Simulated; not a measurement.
Removal energies from the darmstadtium ion Ds2+, [Rn] 5f14 6d7 7s1, by Delta-SCF beside the eigenvalue of the level emptied. Calculated with a radial shooting solver on a logarithmic mesh with Libxc functionals: scalar-relativistic Kohn-Sham, PBE, spin-polarised, spherical densities, finite nucleus; Fermi nuclear charge, rms radius of each element as measured or else 0.836 A^(1/3) + 0.57 fm. Open shells are filled with parallel spins first.

\begin{tabular}{lrrr}
removed from & final configuration & Delta-SCF (eV) & -eigenvalue (eV) \\ \hline
6d & [Rn] 5f14 6d6 7s1 & 29.868 & 24.408 \\
7s & [Rn] 5f14 6d7 & 31.100 & 26.676 \\
6p & [Hg] 5f14 6p5 6d7 7s1 & 80.323 & 73.535 \\
5f & [Rn] 5f13 6d7 7s1 & 87.222 & 77.585 \\
\end{tabular}

Timing: 5 timed runs behind this took 0.39 to 0.47 s of wall time each (median 0.41 s), on one thread (processor not recorded).
